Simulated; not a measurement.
Results of a calculation; reference values are marked as such.
Ionisation ladder of mendelevium, from Md I to Md XXII. Each ion is in the ground configuration listed by NIST, and IE = E(next ion) - E(this ion). Code: a radial shooting solver on a logarithmic mesh with Libxc functionals. Model: scalar-relativistic Kohn-Sham, exchange-only LDA, spin-polarised, spherical densities, point nucleus; open shells are filled with parallel spins first (spin-orbit coupling, left out, can overturn this in heavy ions).

species   configuration  E (hartree)  IE, Delta-SCF (eV)  -e(HOMO) (eV)     HOMO  <r> HOMO (bohr)  IE, NIST (eV)       kind  error (eV)
Md I      [Rn] 5f13 7s2  -35625.8609               5.786          3.407  7s down             3.87            6.6  semi-emp.      -0.794
Md II     [Rn] 5f13 7s1  -35625.6483              12.470          9.612    7s up             3.46           12.4  semi-emp.      +0.070
Md III        [Rn] 5f13  -35625.1900              26.043         18.658  5f down             1.09           24.3  semi-emp.      +1.743
Md IV         [Rn] 5f12  -35624.2330              41.796         33.618  5f down             1.04           40.0  semi-emp.      +1.796
Md V          [Rn] 5f11  -35622.6970              58.919         50.100  5f down             1.00             54     theory      +4.819
Md VI         [Rn] 5f10  -35620.5318              77.200         67.830  5f down            0.975             76     theory      +1.200
Md VII         [Rn] 5f9  -35617.6948              96.500         86.644  5f down            0.950             96     theory      +0.500
Md VIII        [Rn] 5f8  -35614.1484              116.72         106.42  5f down            0.927            115     theory        +1.6
Md IX          [Rn] 5f7  -35609.8592              143.70         132.06  6p down             1.35            144     theory        -0.2
Md X           [Rn] 5f6  -35604.5784              166.02         150.65  6p down             1.32            162     theory        +4.0
Md XI          [Rn] 5f5  -35598.4773              189.10         169.81  6p down             1.29            187     theory        +2.1
Md XII         [Rn] 5f4  -35591.5281              163.74         189.54  6p down             1.27            215     theory       -51.3
Md XIII    [Hg] 5f7 6p2  -35585.5107              221.16         204.73    6p up             1.27            240     theory       -18.8
Md XIV     [Hg] 5f6 6p2  -35577.3833              233.30         224.64    6p up             1.24            260     theory       -26.7
Md XV      [Hg] 5f6 6p1  -35568.8098              251.06         242.37    6p up             1.23            282     theory       -30.9
Md XVI         [Hg] 5f6  -35559.5834              287.03         274.25    5f up            0.836            307     theory       -20.0
Md XVII        [Hg] 5f5  -35549.0351              313.09         300.01    5f up            0.822            334     theory       -20.9
Md XVIII       [Hg] 5f4  -35537.5293              339.75         326.38    5f up            0.808            360     theory       -20.3
Md XIX         [Hg] 5f3  -35525.0438              366.99         353.34    5f up            0.796            386     theory       -19.0
Md XX          [Hg] 5f2  -35511.5571              394.79         380.88    5f up            0.784            412     theory       -17.2
Md XXI         [Hg] 5f1  -35497.0487              423.13         408.96    5f up            0.772            438     theory       -14.9
Md XXII            [Hg]  -35481.4989              467.98         457.49       6s            0.991            462     theory        +6.0

Reference values: NIST Atomic Spectra Database (exp. = measured, semi-emp. = semi-empirical, theory = theoretical value adopted there). Errors are taken from the NIST values before rounding. The ionisation energy per charge of the ion left behind rises most, in proportion, at Md III ([Rn] 5f13), from 6.235 to 8.681 eV. Against the entries that are not theoretical the mean signed error is 0.0 % and the largest -12.1 %. Open shells are spherical and high-spin; term and fine-structure splittings are not resolved. Spin-orbit splitting is averaged out at the scalar-relativistic level. Where the value falls from one ion to the next, the NIST configurations are not the lowest of this model.

Cost: 23 timed runs behind this took 0.3 to 0.41 s of wall time each (median 0.34 s), on one thread (processor not recorded).
